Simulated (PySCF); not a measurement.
# Telling isomers of C₈H₁₈N₂ apart by NMR

[PySCF: geometry from PBE0-D3(BJ)/def2-SVP; shielding tensors at PBE0/pcSseg-1 (GIAO); non-relativistic; rapidly exchanging positions averaged; one conformer; no solvent]

References, each an isolated molecule treated in the same way: 1H and 13C against TMS. Where no couplings were computed, multiplicities follow the n + 1 count of equivalent neighbours, and m marks all less simple cases (inequivalent or close neighbours, rings, F or P nearby). Shifts are as computed. Against solution values, carbons near 30 ppm lie about +2 ppm off and those near 130 ppm about +5 ppm. Of 1313 compounds with measured shifts, 239 miss one by over three times the rms of a fit or turn the order of signals round; such compounds aren't used in these exercises. OH and NH positions are gas-phase values without hydrogen bonding to other molecules.

(1) Tabulate the signals of `CC(C)/C=N\NC(C)(C)C`, `C/C(=N\N(C)C)C(C)(C)C` and their relative energies.

(2) What is the quickest way to tell CC(C)/C=N\NC(C)(C)C from C/C(=N\N(C)C)C(C)(C)C?

## Answers

(1) 
```tsv
SMILES	carbon types	δC	δH	E rel. (kcal/mol)
CC(C)/C=N\NC(C)(C)C	1×C 2×CH 5×CH3	142.1, 52.4, 29.6, 25.7, 19.2	6.17 (d, 1H), 4.37 (br s, 1H), 2.10 (m, 1H), 1.18 (s, 9H), 1.00 (d, 6H)	0.0
C/C(=N\N(C)C)C(C)(C)C	2×C 6×CH3	175.9, 45.3, 39.4, 29.4, 13.2	2.31 (s, 6H), 1.93 (s, 3H), 1.05 (s, 9H)	9.2
```

Energies are electronic energies at PBE0/pcSseg-1 on these geometries, without zero-point or thermal terms, each for the one conformer computed, which needn't be the lowest.

(2) Both give the same number of carbon signals, but DEPT or the intensities differ. The first has a C=N carbon (CH) at 142.1 ppm, the second a C=N carbon (C) at 175.9 ppm. In the proton spectra the most deshielded non-exchanging signals are 6.17 (d, 1H) and 2.31 (s, 6H).

Time and hardware: of two timed runs behind this (PBE0/pcSseg-1 NMR shielding; inputs of 28 atoms), the shorter took 68 s of wall time and the longer 69 s, on one thread of Arm Neoverse V1. The hosts were shared with other jobs.
